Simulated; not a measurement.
The numbers below are computed, except where a source is named.
Tc V, configuration [Kr] 4d3. Level of theory: Dirac Kohn-Sham, PBE, spin-unpolarised, spherical densities, finite nucleus; open shells are shared between the two j in proportion to 2j + 1; Fermi nuclear charge, rms radius 4.4112 fm (a radial shooting solver on a logarithmic mesh with Libxc functionals).

Spin-orbit splittings of the eigenvalues, e(l+1/2) - e(l-1/2), with zeta = 2 splitting/(2l+1) and mean radii in bohr:

\begin{tabular}{lrrrrr}
shell & occ. & splitting (eV) & zeta (eV) & <r> j=l-1/2 & <r> j=l+1/2 \\ \hline
2p & 6 & 118.3 & 78.83 & 0.1271 & 0.1318 \\
3p & 6 & 19.79 & 13.19 & 0.4089 & 0.4195 \\
3d & 10 & 3.807 & 1.523 & 0.3967 & 0.4001 \\
4p & 6 & 3.104 & 2.070 & 1.124 & 1.150 \\
4d & 3 & 0.3880 & 0.1552 & 1.434 & 1.444 \\
4f & 0 & 0.005206 & 0.001487 & 2.912 & 2.914 \\
5p & 0 & 0.5723 & 0.3815 & 2.732 & 2.778 \\
\end{tabular}

Run time: the run behind this took 0.11 s of wall time on one thread of Arm Neoverse V2. The host was shared with other jobs, which can slow a run.
